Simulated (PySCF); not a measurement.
## Dipole moment and polarisability of `Cc1cnpc(C)c1`

Species: C6H8NP.
Atom-mapped SMILES: `[CH3:1][c:2]1[cH:3][n:4][p:5][c:6]([CH3:7])[cH:8]1` (hydrogens: H9, H10, H11 on C1; H12 on C3; H13, H14, H15 on C7; H16 on C8)

Geometry (GFN2-xTB, Å), atoms numbered from 1 in this order:
```
atom  x, y, z in Å
C1    -2.1953   -1.0232    0.0824
C2    -1.0830   -0.0386   -0.1067
C3    -1.3659    1.2699   -0.4811
N4    -0.4895    2.2326   -0.6515
P5     1.1043    2.1036   -0.4594
C6     1.3267    0.4207    0.0093
C7     2.7071   -0.1013    0.2754
C8     0.2371   -0.4230    0.1235
H9    -1.8643   -2.0333   -0.1497
H10   -2.5304   -1.0083    1.1206
H11   -3.0454   -0.7736   -0.5482
H12   -2.4001    1.5554   -0.6546
H13    3.4195    0.7164    0.3484
H14    2.7317   -0.6755    1.2009
H15    3.0226   -0.7592   -0.5351
H16    0.4173   -1.4537    0.4144
```

Level: PBE0/def2-SVPD (PySCF), static field, nuclei fixed, core orbitals frozen in the response. The polarisability tensor in these axes (au):

```
x   127.09   9.26   2.93
y     9.26 109.46 -11.41
z     2.93 -11.41  67.77
```

Question: What are the eigenvalues, a third of the trace, and Δα (Δα² = ½Σ(αi − αj)² over the three pairs)?

Answer: Principal values 64.41, 108.78 and 131.12 au; mean 101.44 au = 15.03 Å³ = 16.72 × 10⁻⁴⁰ C²·m²/J; Δα = 58.81 au (58 % of the mean).

Question: What is the dipole moment, and where does it point?

Answer: (-0.25, -3.36, 0.89) D, 3.49 D in size, pointing from the negative to the positive side. Measured along this direction, the outermost atoms are N4 and P5 at the negative end and H9 at the positive end.

Question: Molar refractivity from α?

Answer: Lorentz–Lorenz: R = (4π/3)N_A α = 2.5225 cm³/(mol·Å³) × 15.03 Å³ = 37.9 cm³/mol, in the limit of long wavelengths.

Question: In a dilute gas of rigid molecules at 273 K, how does the orientational term μ²/3kT compare with the electronic polarisability?

Answer: In Gaussian units μ²/3kT = 107.56 Å³ against 15.03 Å³, a ratio of 7.16; the Debye molar polarisation (4π/3)N_A(α + μ²/3kT) is 309.2 cm³/mol, leaving out the vibrational part.

Question: Find the Langevin capture rate constant for O2+ (31.990 u) meeting this molecule (125.039 u), k = 2.342 × 10⁻⁹ cm³/s × √(α in Å³ / reduced mass in u).

Answer: The reduced mass is 25.47 u, so k = 1.80 × 10⁻⁹ cm³/s. The formula leaves out the permanent dipole, which adds to the capture rate.

Question: Refractivity n − 1 of an ideal gas of it at 273.15 K and 1 atm, from the electronic α?

Answer: N = p/kT = 2.6868 × 10¹⁹ cm⁻³, so n − 1 = 2π × N × 15.03 × 10⁻²⁴ cm³ = 2538 × 10⁻⁶ at long wavelengths.

Geometry: GFN2-xTB; no solvent, vibrations or thermal averaging.

Timing: the TDDFT PBE0/def2-SVPD run behind this (16 atoms in its input) took 36 s (wall time) on one thread (processor not recorded).
